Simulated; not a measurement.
## Cost against result

Saddle point of CH8N2Si, closed shell (CH₈N₂Si ([CH3][Si]([NH2])[NH3]) → SiN₂H₄ ([NH2][Si][NH2]) + CH₄; bonds formed: C2–H3; dative contacts that become bonds: Si1–N5; bonds broken: Si1–C2, H3–N5), PBE0-D4/def2-TZVP structure:

```
12
angstrom
Si -0.6272 -0.9886 0.2502
C 1.4094 -0.1547 0.4804
H 0.6112 -0.0135 -0.6714
N -1.5525 0.3444 0.8754
N -0.3926 -0.2125 -1.4777
H 2.1717 -0.8988 0.2388
H 1.2505 -0.1720 1.5616
H 1.8161 0.8467 0.2641
H -1.3773 1.3246 0.7061
H -2.0282 0.2137 1.7536
H -1.0072 0.5520 -1.7223
H -0.2740 -0.8412 -2.2590
```

Barriers are electronic and count from the start structure reached by relaxing down the imaginary mode.

Computed with an electronic-structure code (basis: as named in each row); correlated methods freeze the cores. B3LYP uses VWN-RPA correlation. Extrapolation: Hartree–Fock as exp(−7.88 √X), correlation as X^−2.97.

Times are rough, for one single point on 4 threads of a shared host (Arm Neoverse V2).

The estimate by CCSD(T) at an estimated basis limit (MP2 extrapolated from triple and quadruple zeta, plus CCSD(T) − MP2 in triple zeta) is 1.645 eV.

```
      method       basis  time (s)  barrier (eV)  method less estimate
          HF      STO-3G   under 1         2.578                 0.933
      PBE-D4      STO-3G   under 1         1.294                -0.351
       SPW92    def2-SVP   under 1         1.133                -0.512
    B3LYP-D4       6-31G   under 1         1.747                 0.102
      PBE-D4    def2-SVP   under 1         1.322                -0.323
     PBE0-D4    def2-SVP   under 1         1.493                -0.152
       SPW92  def2-TZVPP         1         1.176                -0.469
      PBE-D4  def2-TZVPP         2         1.348                -0.297
     BLYP-D4  def2-TZVPP         2         1.463                -0.182
    B3LYP-D4  def2-TZVPP         2         1.564                -0.081
    BHLYP-D4  def2-TZVPP         2         1.747                 0.102
     PBE0-D4  def2-TZVPP         2         1.491                -0.154
CAM-B3LYP-D4  def2-TZVPP         2         1.600                -0.045
     CCSD(T)    def2-SVP         3         1.755                 0.110
  r2SCAN0-D4  def2-TZVPP         3         1.550                -0.095
     wB97M-V    def2-SVP         3         1.563                -0.082
   r2SCAN-D4  def2-TZVPP         3         1.451                -0.194
  RPA on PBE  def2-TZVPP         4         1.620                -0.026
      B2PLYP  def2-TZVPP         4         1.601                -0.044
    PBE-QIDH  def2-TZVPP         4         1.594                -0.051
     wB97X-V  def2-TZVPP         6         1.621                -0.024
     wB97M-V  def2-TZVPP         6         1.581                -0.064
      B97M-V  def2-TZVPP         7         1.604                -0.041
         MP2  def2-QZVPP        17         1.578                -0.067
     CCSD(T)  def2-TZVPP        88         1.649                 0.004
```

All methods are single points on the PBE0-D4 structures.

The T1 diagnostic stays at or below 0.013.

Labels in which every atom is bracketed show which atoms are joined, not bond orders.
